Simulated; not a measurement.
Results of a calculation; reference values are marked as such.
Neutral nobelium inside a hard spherical wall (all orbitals vanish at R), configuration held at [Rn] 5f14 7s2 and not refilled when levels cross. Code: a radial shooting solver on a logarithmic mesh with Libxc functionals. Model: scalar-relativistic Kohn-Sham, LDA (Slater exchange, VWN5 correlation), spin-unpolarised, spherical densities, finite nucleus; Fermi nuclear charge, rms radius 5.9 fm (estimated from 0.836 A^(1/3) + 0.57 fm). Eigenvalues in eV, with the zero of energy where the potential of the charges vanishes at infinity; a dash marks a level that is unbound or too diffuse for the functional's potential to be trusted. A positive occupied level is held by the wall or, in an anion where self-interaction has pushed it up, behind a barrier. The pressure on the wall is -dE/dV.

\begin{tabular}{lrrrrrrrrr}
R (bohr) & E (hartree) & kinetic (hartree) & e(6s) & e(6p) & e(5f) & e(7s) & e(7p, empty) & e(6d, empty) & pressure (GPa) \\ \hline
free & -36524.3053 & 45117.352 & -63.970 & -25.904 & -5.998 & -4.330 & -0.847 & -0.426 & 0 \\
15 & -36524.3053 & 45117.352 & -63.969 & -25.903 & -5.997 & -4.329 & -0.825 & -0.416 & < 0.0001 \\
7 & -36524.2789 & 45117.546 & -63.106 & -25.057 & -5.145 & -3.455 & 1.507 & 0.738 & 1.28 \\
6 & -36524.2320 & 45117.807 & -62.287 & -24.270 & -4.334 & -2.369 & 3.738 & 1.797 & 4.90 \\
5 & -36524.0942 & 45118.476 & -60.744 & -22.822 & -2.786 & 0.234 & 8.628 & 3.924 & 21.7 \\
4 & -36523.6166 & 45120.660 & -57.370 & -19.710 & 0.711 & 7.506 & 20.978 & 8.874 & 130 \\
3.5 & -36522.9358 & 45123.742 & -53.883 & -16.398 & 4.474 & 16.219 & 34.522 & 14.173 & 383 \\
2.5 & -36516.7685 & 45149.878 & -34.600 & 4.806 & 26.345 & 74.586 & 113.65 & 46.261 & 5600 \\
\end{tabular}

Time and hardware: 8 timed runs behind this took 0.13 to 0.16 s of wall time each (median 0.15 s), on one thread (processor not recorded).
